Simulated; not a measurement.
Relaxation of [TaBr4]+ (multiplicity 1). Method: PBE0/def2-TZVP with def2 ECPs, unrestricted.

Input:
```yaml
crystal:
  periodic: [false, false, false]
  atoms:
    - { symbol: Ta, position_ang: [-0.0149, -0.0165, -0.0258] }
    - { symbol: Br, position_ang: [1.9039, -0.5555, -1.331] }
    - { symbol: Br, position_ang: [0.7192, 0.3, 2.2503] }
    - { symbol: Br, position_ang: [-0.9671, 2.0241, -0.7876] }
    - { symbol: Br, position_ang: [-1.6411, -1.7522, -0.1059] }
basis:
  gaussian: { orbitals: def2-TZVP }
hamiltonian:
  xc: pbe0
total_charge: 1
magnetization:
  spin_polarized: true
  initial_magnetization: 0
relax:
  f_tol: 0.004
  max_steps: 150
  escape_saddle: false
```

Output:

```
[...]
integrals: 0.40 GiB planned
1775 factors; integrals over basis functions are off by at most 1.3e-4 eV
mean field: 3.73 GiB planned
mean field evaluation 1: about -281702.7858 eV, gradient 1.4e1 eV
mean field evaluation 2: about -281702.0701 eV, gradient 2.0e1 eV
mean field evaluation 4: about -281703.7237 eV, gradient 2.7e0 eV
mean field evaluation 8: about -281703.8908 eV, gradient 3.2e-1 eV
mean field evaluation 16: about -281703.8913 eV, gradient 1.0e-4 eV
mean field -281703.89126176 eV, -10352.4270581140 hartree, gradient 3.1e-5 eV, S^2 0.000000; 0 other end points of the search recorded, 0 dependent functions left out
the calculation of the forces begins
reference -281703.89129170 eV, -10352.4270592144 hartree; 76, 76 occupied and 156, 156 virtual orbitals, 1775 factors
relax step   1: F+E_penalty+E_count = -281703.89126176 eV  Δ(F+E_penalty+E_count) = +0.000e0 eV  max|allowed force component| = 9.307e-1 eV/Å  Δτ_max = 0.0000 Å  (33 SCF iters, accepted)
these checks for a lower state are left out or cut short: starts, cluster_reference, orbital_swaps, neighbouring_geometries, increment
integrals: 0.40 GiB planned
1775 factors; integrals over basis functions are off by at most 2.2e-4 eV
mean field: 3.75 GiB planned
mean field -281703.87554831 eV, -10352.4264806555 hartree, gradient 1.6e-5 eV, S^2 0.000000; 0 other end points of the search recorded, 0 dependent functions left out
the calculation of the forces begins
reference -281703.87557795 eV, -10352.4264817449 hartree; 76, 76 occupied and 156, 156 virtual orbitals, 1775 factors
relax step   2: F+E_penalty+E_count = -281703.87554831 eV  Δ(F+E_penalty+E_count) = +1.571e-2 eV  max|allowed force component| = 1.342e0 eV/Å  Δτ_max = 0.0815 Å  (42 SCF iters, rejected (line search))
these checks for a lower state are left out or cut short: starts, cluster_reference, orbital_swaps, neighbouring_geometries, increment
integrals: 0.40 GiB planned
1775 factors; integrals over basis functions are off by at most 1.6e-4 eV
mean field: 3.74 GiB planned
mean field evaluation 32: about -281703.9388 eV, gradient 1.1e-5 eV
mean field -281703.93883990 eV, -10352.4288065785 hartree, gradient 2.3e-5 eV, S^2 0.000000; 0 other end points of the search recorded, 0 dependent functions left out
the calculation of the forces begins
reference -281703.93886971 eV, -10352.4288076738 hartree; 76, 76 occupied and 156, 156 virtual orbitals, 1775 factors
relax step   3: F+E_penalty+E_count = -281703.93883990 eV  Δ(F+E_penalty+E_count) = -4.758e-2 eV  max|allowed force component| = 8.681e-2 eV/Å  Δτ_max = 0.0404 Å  (37 SCF iters, accepted)
these checks for a lower state are left out or cut short: starts, cluster_reference, orbital_swaps, neighbouring_geometries, increment
integrals: 0.40 GiB planned
1775 factors; integrals over basis functions are off by at most 1.6e-4 eV
mean field: 3.74 GiB planned
mean field -281703.93934170 eV, -10352.4288250194 hartree, gradient 2.3e-5 eV, S^2 0.000000; 0 other end points of the search recorded, 0 dependent functions left out
the calculation of the forces begins
reference -281703.93937150 eV, -10352.4288261146 hartree; 76, 76 occupied and 156, 156 virtual orbitals, 1775 factors
relax step   4: F+E_penalty+E_count = -281703.93934170 eV  Δ(F+E_penalty+E_count) = -5.018e-4 eV  max|allowed force component| = 9.930e-4 eV/Å  Δτ_max = 0.0102 Å  (37 SCF iters, accepted)
integrals: 0.40 GiB planned
1775 factors; integrals over basis functions are off by at most 1.6e-4 eV
mean field: 3.74 GiB planned
mean field -281703.93934170 eV, -10352.4288250194 hartree, gradient 2.3e-5 eV, S^2 0.000000; 1 other end points of the search recorded, 0 dependent functions left out
the calculation of the forces begins
reference -281703.93937150 eV, -10352.4288261146 hartree; 76, 76 occupied and 156, 156 virtual orbitals, 1775 factors
Total energy: -281703.93937150 eV, -10352.4288261146 hartree
Atom 0 at    -0.000113    -0.000175    -0.000125 Å, force    -0.000335     0.000512     0.000131 eV/Å
Atom 1 at     1.861497    -0.562694    -1.335012 Å, force    -0.000757    -0.000383    -0.000662 eV/Å
Atom 2 at     0.695028     0.288610     2.235289 Å, force    -0.000301    -0.000069     0.000952 eV/Å
Atom 3 at    -0.957528     2.005268    -0.790944 Å, force     0.000400     0.000135    -0.000295 eV/Å
Atom 4 at    -1.598884    -1.731110    -0.109207 Å, force     0.000993    -0.000195    -0.000126 eV/Å
Dipole moment:     0.000006     0.000018     0.000019 e Å
```

Vibrations at the relaxed geometry, end of the output:

```
integrals: 0.40 GiB planned
1775 factors; integrals over basis functions are off by at most 1.6e-4 eV
mean field: 3.73 GiB planned
mean field -281703.93945248 eV, -10352.4288290903 hartree, gradient 1.3e-6 eV, S^2 0.000000; 0 other end points of the search recorded, 0 dependent functions left out
the calculation of the forces begins
reference -281703.93948224 eV, -10352.4288301841 hartree; 76, 76 occupied and 156, 156 virtual orbitals, 1775 factors
Total energy: -281703.93948465 eV, -10352.4288302725 hartree
Atom 0 at    -0.000113    -0.000175    -0.000125 Å, force     0.000310     0.000261     0.000135 eV/Å
Atom 1 at     1.861497    -0.562694    -1.335012 Å, force    -0.000540    -0.000556    -0.000716 eV/Å
Atom 2 at     0.695028     0.288610     2.235289 Å, force    -0.000331     0.000049     0.001053 eV/Å
Atom 3 at    -0.957528     2.005268    -0.790944 Å, force    -0.000103     0.000382    -0.000257 eV/Å
Atom 4 at    -1.598884    -1.731110    -0.109207 Å, force     0.000664    -0.000137    -0.000215 eV/Å
Dipole moment:     0.000006     0.000018     0.000019 e Å
Vibrations: 77.80 77.82 83.02 83.04 83.06 273.84 323.93 323.94 323.96 cm⁻¹, zero-point energy 0.102313 eV
```

Outcome: the intended bonds are there, in a shape that is tetrahedral; minimum. Spin–orbit coupling is left out, which matters for heavy atoms. No other multiplicity that converged ends lower. <S²> = 0.00. Bonds are judged by distance (1.2 times the sum of covalent radii, 1.32 for bridging hydrogen, 1.5 where pieces are held stiffly; atoms across a flat four-ring of two O, N, S or halogen bridges, and doubly bridged s-block atoms, are not joined).
